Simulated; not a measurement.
`BC1(O)CC1` + `[AlH3]` → `B[C]1([AlH2])CC1` + H₂O  (formal exchange of groups at a C–O bond)

Computed with an electronic-structure code on PBE0-D4/def2-TZVP structures; ΔE is electronic, products minus reactants. CCSD(T)/CBS adds triple-zeta CCSD(T) − MP2 to the extrapolated MP2 energy (def2 sets, frozen cores). This one scheme is used for every species. DFT in def2-TZVPP. One conformer a species, not always the lowest.

**Question.** Is it downhill or uphill in electronic energy at CCSD(T)/CBS, and by how much? (Best estimate.)

**Answer.** Computed: Downhill: ΔE = -92.2 kJ/mol.

**Question.** What do these levels give: r2SCAN-D4, PBE0-D4, ωB97X-V, PBE0, HF/def2-TZVPP, MP2/def2-TZVPP, SCS-MP2/def2-TZVPP, CCSD/def2-TZVPP, HF/def2-QZVPP, SCS-MP2/def2-QZVPP, MP2/CBS(def2), CCSD/CBS(def2)? (Estimate.)

**Answer.** Computed: r2SCAN-D4 -74.2, PBE0-D4 -76.9, ωB97X-V -77.5, PBE0 -74.1, HF/def2-TZVPP -94.1, MP2/def2-TZVPP -93.4, SCS-MP2/def2-TZVPP -91.0, CCSD/def2-TZVPP -89.0, HF/def2-QZVPP -95.1, SCS-MP2/def2-QZVPP -95.2, MP2/CBS(def2) -99.8, CCSD/CBS(def2) -95.4 kJ/mol.

Largest T1 diagnostic among the species: 0.011.

The D4 term adds −4.8 kJ/mol with B3LYP and −2.8 kJ/mol with PBE0; it sums over pairs of atoms, weighted by their polarisabilities, and B3LYP, whose exchange is more repulsive, gets the larger term. From PBE to PBE0 (25 % exact exchange), in def2-TZVPP and without D4, ΔE moves by −7.8 kJ/mol.

B3LYP here is the variant with VWN-RPA as its local correlation; programs differ in this.

Wall times of runs on species here (3 to 13 atoms): PBE0-D4/def2-TZVPP single point (4 runs), 0.2 to 3.2 s each on 2 to 4 threads; CCSD(T)/def2-QZVPP single point (2 runs), 1.4 to 4.9 s each on 2 threads; PBE0-D4/def2-TZVP relaxation (4 runs), 0.8 to 59 s each on 2 to 4 threads; CCSD(T)/def2-TZVPP single point (4 runs), 0.3 s to 2.6 min each on 2 to 4 threads. The processor was Arm Neoverse V1 (where recorded). Some hosts were shared with other jobs. The program was a development build.
